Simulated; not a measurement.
The lawrencium ion Lr68+, 35 electrons, occupied as [Ar] 3d10 4s2 4p5.

Calculated with a radial shooting solver on a logarithmic mesh with Libxc functionals: scalar-relativistic Kohn-Sham, LB94 model potential, spin-polarised, spherical densities, finite nucleus; open shells are filled with parallel spins first (spin-orbit coupling, left out, can overturn this in heavy ions); Fermi nuclear charge, rms radius 5.95 fm (estimated from 0.836 A^(1/3) + 0.57 fm).

Energy parts (hartree):
kinetic: 42493.9252
electron-nucleus: -80650.0867
Hartree: 5198.4249
(The LB94 potential has no energy functional, so no total or exchange-correlation energy is given.)

Orbitals (lengths in bohr, moments of r in powers of bohr; <r^-3> diverges for s and p1/2; r(max) is where P^2 peaks):
orbital	occ.	eigenvalue (hartree)	<r^-3>	<r^2>	r(max)
1s up	1	-5829.673	-	0.0001863	0.006484
1s down	1	-5829.667	-	0.0001863	0.006484
2s up	1	-1271.471	-	0.002731	0.04008
2s down	1	-1271.428	-	0.002731	0.04008
2p up	3	-1040.842	78800	0.002621	0.03560
2p down	3	-1040.787	78790	0.002621	0.03560
3s up	1	-445.2649	-	0.01716	0.1139
3s down	1	-445.2317	-	0.01717	0.1139
3p up	3	-382.0666	20740	0.01914	0.1193
3p down	3	-382.0435	20730	0.01915	0.1193
3d up	5	-338.3391	2060	0.01592	0.09771
3d down	5	-338.3187	2060	0.01592	0.09771
4s up	1	-215.5622	-	0.06690	0.2409
4s down	1	-215.4989	-	0.06683	0.2408
4p up	3	-192.2157	7416	0.07625	0.2578
4p down	2	-192.1221	7436	0.07617	0.2577
4d up	0	-174.8931	739.1	0.07531	0.2526
4d down	0	-174.8178	741.3	0.07521	0.2524
5s up	0	-127.3497	-	0.1877	0.4249
5s down	0	-127.2612	-	0.1878	0.4249

The highest occupied level is 4p down at -5227.9 eV. Spin moment in Bohr magnetons: 1. The density falls to 0.001 e/bohr^3 at r = 0.69 bohr. Summed over all electrons, <r^2> = 0.8448 bohr^2, which gives a Langevin (diamagnetic) susceptibility term of -0.669 x 10^-6 cm^3/mol. The spin density at the nucleus is -148.2 e/bohr^3 (1s -100.8, 2s 110.5, 3s 102.6, 4s -260.5). For comparison, the ionisation energy in NIST's Atomic Spectra Database is 5070 eV (theoretical). In exact Kohn-Sham theory the highest level is minus the ionisation energy, but local and semilocal functionals leave it too shallow, through self-interaction and a potential that decays too fast; potentials with the right tail come closer. The electron density at the nucleus is 1.786e+07 e/bohr^3 (large components only).

Cost: the run behind this took 0.18 s of wall time on one thread (processor not recorded).
